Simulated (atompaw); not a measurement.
How hard is this molybdenum PAW (atompaw) potential?

```
Element                 : molybdenum
Generator               : atompaw 4.2.0.5
Type                    : PAW
Functional              : PBE
Relativity              : scalar-relativistic
Frozen core             : [Ar] 3d10
Valence charge          : 14
Reference configuration : 4s2 4p6 4d5 5s0 5p0 (charge +1)
Partial waves           : 4s (bound); 5s (bound, empty); 4p (bound); 5p (bound, empty); 4d (bound); 4d channel at 0.3 Ry
Local potential         : ultrasoft scheme with l = 3 at 0 Ry, radius 1.30 bohr
Core correction         : smooth core density matched at 1.05 bohr
Augmentation charge     : sinc compensation charge, radius 1.55 bohr; PAW radius 1.80 bohr; waves and projectors: bloechl
```

The pseudo-atom Hamiltonian at the reference potential is diagonalised in spherical Bessel functions j_l(qr) that vanish at 20 bohr, with q² up to the cutoff. All-electron valence levels (Ry): 4s -5.2268, 5s -0.7224, 4p -3.3287, 5p -0.4342, 4d -0.7654.

Q: How do the lowest levels (Ry) of each channel move with the cutoff, and are there ghosts?

A:

| cutoff (Ry) | s #1 | s #2 | s #3 | p #1 | p #2 | p #3 | d #1 | f #1 | Σ f·Δε (mRy) |
| --- | --- | --- | --- | --- | --- | --- | --- | --- | --- |
| 8 | -3.6770 | -0.6541 | -0.1929 | -1.8796 | -0.3255 | -0.1075 | -0.4286 | -0.0570 | 13478.5 |
| 18 | -4.9381 | -0.7170 | -0.2053 | -2.7806 | -0.4027 | -0.1275 | -0.6855 | -0.0571 | 4265.8 |
| 30 | -5.1688 | -0.7206 | -0.2059 | -3.2064 | -0.4276 | -0.1333 | -0.7497 | -0.0571 | 928.5 |
| 50 | -5.2242 | -0.7223 | -0.2064 | -3.3200 | -0.4336 | -0.1346 | -0.7647 | -0.0571 | 61.4 |
| 70 | -5.2264 | -0.7224 | -0.2064 | -3.3279 | -0.4341 | -0.1347 | -0.7654 | -0.0571 | 5.5 |
| 110 | -5.2268 | -0.7224 | -0.2064 | -3.3287 | -0.4342 | -0.1348 | -0.7654 | -0.0571 | 0.2 |
| 400 | -5.2268 | -0.7224 | -0.2064 | -3.3287 | -0.4342 | -0.1348 | -0.7654 | -0.0571 | 0.0 |

Result: no extra level below or beside the all-electron valence levels (s, p, d, f tested); 10 mRy is reached at 70 Ry and 1 mRy at 90 Ry.

Run time: the atompaw run behind this took 3.4 s on one thread (processor not recorded).
